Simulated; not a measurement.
**Nudged elastic band run: H5PSe2Si**

input.yaml

```yaml
crystal:
  periodic: [false, false, false]
  atoms:
    - { symbol: P, position_ang: [-1.650152, 1.304573, 0.995771] }
    - { symbol: Se, position_ang: [0.175441, -0.051967, 1.278772] }
    - { symbol: Si, position_ang: [0.305835, -0.711772, -0.90953] }
    - { symbol: Se, position_ang: [2.245731, -1.871699, -1.210983] }
    - { symbol: H, position_ang: [-2.406825, 0.792354, 2.075872] }
    - { symbol: H, position_ang: [-1.14996, 2.404183, 1.732651] }
    - { symbol: H, position_ang: [0.230998, 0.474808, -1.786508] }
    - { symbol: H, position_ang: [-0.760445, -1.668498, -1.268838] }
    - { symbol: H, position_ang: [3.097877, -0.718181, -0.924507] }
basis:
  gaussian: { orbitals: def2-SVP }
hamiltonian:
  xc: { name: BHLYP }
neb:
  order_check: false
  images: 7
  f_tol: 0.05
  max_iterations: 27
  final_atoms:
    - { symbol: P, position_ang: [-1.39080229, 1.25729228, 1.8271504] }
    - { symbol: Se, position_ang: [0.40681823, -0.13922673, 1.61198386] }
    - { symbol: Si, position_ang: [0.25911237, -0.55940969, -0.62930668] }
    - { symbol: Se, position_ang: [2.04166407, -1.80299906, -1.31895419] }
    - { symbol: H, position_ang: [-2.35051759, 0.47934208, 1.1322535] }
    - { symbol: H, position_ang: [-1.13469644, 2.10548599, 0.72087438] }
    - { symbol: H, position_ang: [0.17921663, 0.72728285, -1.35461928] }
    - { symbol: H, position_ang: [-0.93017447, -1.3788597, -0.94116095] }
    - { symbol: H, position_ang: [3.00787948, -0.73510702, -1.06552104] }
  initial_path:
    images:
      - { positions_ang: [[-1.650152, 1.304573, 0.995771], [0.175441, -0.051967, 1.278772], [0.305835, -0.711772, -0.90953], [2.245731, -1.871699, -1.210983], [-2.406825, 0.792354, 2.075872], [-1.14996, 2.404183, 1.732651], [0.230998, 0.474808, -1.786508], [-0.760445, -1.668498, -1.268838], [3.097877, -0.718181, -0.924507]] }
      - { positions_ang: [[-1.67123238, 1.24803496, 1.06939591], [0.14102197, -0.08136202, 1.40130256], [0.35562448, -0.61960138, -0.79735334], [2.30612515, -1.80760043, -1.08667677], [-2.44953227, 0.76392407, 2.15573277], [-1.16889611, 2.23786074, 1.3147672], [0.37367082, 0.60390616, -1.59160454], [-0.70677355, -1.49364618, -1.24221303], [2.90849188, -0.89771491, -1.24065077]] }
      - { positions_ang: [[-1.69231275, 1.19149692, 1.14302083], [0.10660293, -0.11075705, 1.52383313], [0.40541396, -0.52743077, -0.68517668], [2.3665193, -1.74350187, -0.96237054], [-2.49223953, 0.73549415, 2.23559354], [-1.18783222, 2.07153847, 0.8968834], [0.51634365, 0.73300433, -1.39670108], [-0.6531021, -1.31879437, -1.21558806], [2.71910677, -1.07724882, -1.55679454]] }
      - { positions_ang: [[-1.71339313, 1.13495888, 1.21664574], [0.0721839, -0.14015207, 1.64636369], [0.45520344, -0.43526015, -0.57300002], [2.42691346, -1.6794033, -0.83806431], [-2.5349468, 0.70706422, 2.31545431], [-1.20676833, 1.90521621, 0.47899961], [0.65901647, 0.86210249, -1.20179762], [-0.59943065, -1.14394255, -1.18896309], [2.52972165, -1.25678273, -1.8729383]] }
      - { positions_ang: [[-1.73447351, 1.07842085, 1.29027066], [0.03776486, -0.16954709, 1.76889426], [0.50499292, -0.34308953, -0.46082337], [2.48730761, -1.61530474, -0.71375807], [-2.57765407, 0.67863429, 2.39531508], [-1.22570444, 1.73889395, 0.06111581], [0.80168929, 0.99120065, -1.00689417], [-0.5457592, -0.96909074, -1.16233813], [2.34033654, -1.43631664, -2.18908207]] }
      - { positions_ang: [[-1.6485557, 1.1231387, 1.42449059], [0.1300282, -0.161967, 1.72966666], [0.44352278, -0.39716957, -0.50294419], [2.37589672, -1.66222832, -0.8650571], [-2.52086995, 0.62881124, 2.07954969], [-1.20295244, 1.83054196, 0.22605545], [0.64607113, 0.9252212, -1.09382545], [-0.64186302, -1.07153298, -1.10704383], [2.50722227, -1.26101423, -1.90819182]] }
      - { positions_ang: [[-1.5626379, 1.16785656, 1.55871053], [0.22229155, -0.15438691, 1.69043906], [0.38205264, -0.45124961, -0.54506502], [2.26448584, -1.7091519, -1.01635613], [-2.46408583, 0.57898819, 1.76378429], [-1.18020044, 1.92218997, 0.3909951], [0.49045296, 0.85924175, -1.18075672], [-0.73796684, -1.17397522, -1.05174954], [2.67410801, -1.08571183, -1.62730156]] }
      - { positions_ang: [[-1.47672009, 1.21257442, 1.69293046], [0.31455489, -0.14680682, 1.65121146], [0.32058251, -0.50532965, -0.58718585], [2.15307496, -1.75607548, -1.16765516], [-2.40730171, 0.52916514, 1.4480189], [-1.15744844, 2.01383798, 0.55593474], [0.3348348, 0.7932623, -1.267688], [-0.83407065, -1.27641746, -0.99645525], [2.84099375, -0.91040943, -1.3464113]] }
      - { positions_ang: [[-1.39080229, 1.25729228, 1.8271504], [0.40681823, -0.13922673, 1.61198386], [0.25911237, -0.55940969, -0.62930668], [2.04166407, -1.80299906, -1.31895419], [-2.35051759, 0.47934208, 1.1322535], [-1.13469644, 2.10548599, 0.72087438], [0.17921663, 0.72728285, -1.35461928], [-0.93017447, -1.3788597, -0.94116095], [3.00787948, -0.73510702, -1.06552104]] }
```

Command:

```bash
$ dft run input.yaml --threads 2 --pin off --max-ram 3072MiB --backend cpu --events-out ev --progress --plain --runs-dir out
```

Output, in part (warnings, iteration lines):

```
NEB end point (image 0): max|allowed force component| = 9.278e-3 eV/Å (the criterion of neb.relax_end_points is 1.000e-2)
NEB end point (image 8): max|allowed force component| = 6.139e-3 eV/Å (the criterion of neb.relax_end_points is 1.000e-2)
NEB iter   1: max|band force component| = 3.096e1 eV/Å  barrier→ = 11.4576 eV  barrier← = 11.4436 eV  Δτ_max = 0.2000 Å  (238 SCF iters)
NEB iter   2: max|band force component| = 8.044e0 eV/Å  barrier→ = 2.2452 eV  barrier← = 2.2311 eV  Δτ_max = 0.2000 Å  (227 SCF iters)
NEB iter   3: max|band force component| = 4.146e0 eV/Å  barrier→ = 1.8521 eV  barrier← = 1.8381 eV  Δτ_max = 0.2000 Å  (203 SCF iters)
NEB iter   4: max|band force component| = 1.677e0 eV/Å  barrier→ = 1.4306 eV  barrier← = 1.4166 eV  Δτ_max = 0.1964 Å  (201 SCF iters)
NEB iter   5: max|band force component| = 7.718e-1 eV/Å  barrier→ = 0.9122 eV  barrier← = 0.8982 eV  Δτ_max = 0.1987 Å  (207 SCF iters)
NEB iter   6: max|band force component| = 1.309e0 eV/Å  barrier→ = 0.8168 eV  barrier← = 0.8028 eV  CI = image 4  Δτ_max = 0.1967 Å  (207 SCF iters)
NEB iter   7: max|band force component| = 1.791e0 eV/Å  barrier→ = 0.7080 eV  barrier← = 0.6940 eV  CI = image 5  Δτ_max = 0.2000 Å  (204 SCF iters)
NEB iter   8: max|band force component| = 1.357e0 eV/Å  barrier→ = 0.6958 eV  barrier← = 0.6817 eV  CI = image 4  Δτ_max = 0.2000 Å  (204 SCF iters)
NEB iter   9: max|band force component| = 1.773e0 eV/Å  barrier→ = 0.6294 eV  barrier← = 0.6154 eV  CI = image 5  Δτ_max = 0.2000 Å  (203 SCF iters)
NEB iter  10: max|band force component| = 1.393e0 eV/Å  barrier→ = 0.7016 eV  barrier← = 0.6876 eV  CI = image 4  Δτ_max = 0.1993 Å  (202 SCF iters)
NEB iter  11: max|band force component| = 1.443e0 eV/Å  barrier→ = 0.5868 eV  barrier← = 0.5728 eV  CI = image 4  Δτ_max = 0.2000 Å  (195 SCF iters)
NEB iter  12: max|band force component| = 1.692e0 eV/Å  barrier→ = 0.5443 eV  barrier← = 0.5303 eV  CI = image 5  Δτ_max = 0.2000 Å  (195 SCF iters)
NEB iter  13: max|band force component| = 1.623e0 eV/Å  barrier→ = 0.7494 eV  barrier← = 0.7353 eV  CI = image 4  Δτ_max = 0.2000 Å  (201 SCF iters)
NEB iter  14: max|band force component| = 1.682e0 eV/Å  barrier→ = 0.6599 eV  barrier← = 0.6458 eV  CI = image 4  Δτ_max = 0.1665 Å  (204 SCF iters)
NEB iter  15: max|band force component| = 1.540e0 eV/Å  barrier→ = 0.9020 eV  barrier← = 0.8879 eV  CI = image 4  Δτ_max = 0.1986 Å  (203 SCF iters)
NEB iter  16: max|band force component| = 1.353e0 eV/Å  barrier→ = 1.1845 eV  barrier← = 1.1705 eV  CI = image 4  Δτ_max = 0.1985 Å  (202 SCF iters)
NEB iter  17: max|band force component| = 1.361e0 eV/Å  barrier→ = 1.4196 eV  barrier← = 1.4055 eV  CI = image 4  Δτ_max = 0.1956 Å  (193 SCF iters)
NEB iter  18: max|band force component| = 8.930e-1 eV/Å  barrier→ = 1.5915 eV  barrier← = 1.5774 eV  CI = image 4  Δτ_max = 0.1997 Å  (206 SCF iters)
NEB iter  19: max|band force component| = 4.084e-1 eV/Å  barrier→ = 1.5988 eV  barrier← = 1.5847 eV  CI = image 4  Δτ_max = 0.1990 Å  (201 SCF iters)
NEB iter  20: max|band force component| = 4.783e-1 eV/Å  barrier→ = 1.5546 eV  barrier← = 1.5406 eV  CI = image 4  Δτ_max = 0.1746 Å  (201 SCF iters)
NEB iter  21: max|band force component| = 2.684e-1 eV/Å  barrier→ = 1.5458 eV  barrier← = 1.5318 eV  CI = image 4  Δτ_max = 0.1094 Å  (202 SCF iters)
NEB iter  22: max|band force component| = 1.402e-1 eV/Å  barrier→ = 1.5436 eV  barrier← = 1.5296 eV  CI = image 4  Δτ_max = 0.0508 Å  (201 SCF iters)
NEB iter  23: max|band force component| = 9.547e-2 eV/Å  barrier→ = 1.5418 eV  barrier← = 1.5277 eV  CI = image 4  Δτ_max = 0.1985 Å  (182 SCF iters)
NEB iter  24: max|band force component| = 1.717e-1 eV/Å  barrier→ = 1.5408 eV  barrier← = 1.5267 eV  CI = image 4  Δτ_max = 0.1004 Å  (206 SCF iters)
NEB iter  25: max|band force component| = 5.272e-2 eV/Å  barrier→ = 1.5400 eV  barrier← = 1.5260 eV  CI = image 4  Δτ_max = 0.0775 Å  (194 SCF iters)
NEB iter  26: max|band force component| = 5.725e-2 eV/Å  barrier→ = 1.5388 eV  barrier← = 1.5248 eV  CI = image 4  Δτ_max = 0.0388 Å  (195 SCF iters)
NEB iter  27: max|band force component| = 5.533e-2 eV/Å  barrier→ = 1.5368 eV  barrier← = 1.5227 eV  CI = image 4  Δτ_max = 0.0389 Å  (195 SCF iters)
Error: NEB band did not converge after 27 iterations: max|band force component| = 5.53e-2 eV/Å (threshold 5.0e-2); raise `neb.max_iterations` in a new run, which can start from the last band evaluated (`neb.initial_path`, with `crystal.atoms` and `neb.final_atoms` set to its first and last images), …
```

The run ended unconverged. The band didn't meet its force threshold, so its energies are provisional: the largest band force was still 0.06 eV/Å, and over the last iterations the top stayed at 1.54 eV.

Final band (atoms are numbered from 1 in the order of the input):

| image | path coordinate (Å) | energy (eV) | height of P1 over the plane of its neighbours (Å) |
| --- | --- | --- | --- |
| 0 | 0.00 | 0.00 | 0.83 |
| 1 | 1.00 | 0.02 | 0.83 |
| 2 | 2.00 | 0.05 | 0.83 |
| 3 | 3.00 | 0.07 | 0.82 |
| 4 | 4.00 | 1.54 | 0.01 |
| 5 | 4.95 | 0.09 | -0.79 |
| 6 | 5.91 | 0.08 | -0.81 |
| 7 | 6.87 | 0.05 | -0.81 |
| 8 | 7.83 | 0.01 | -0.81 |

Run time: 21 min on 2 threads of Intel(R) Xeon(R) Platinum 8259CL CPU @ 2.50GHz (Skylake/Cascade Lake), with other jobs on the host, peak memory 0.4 GiB.
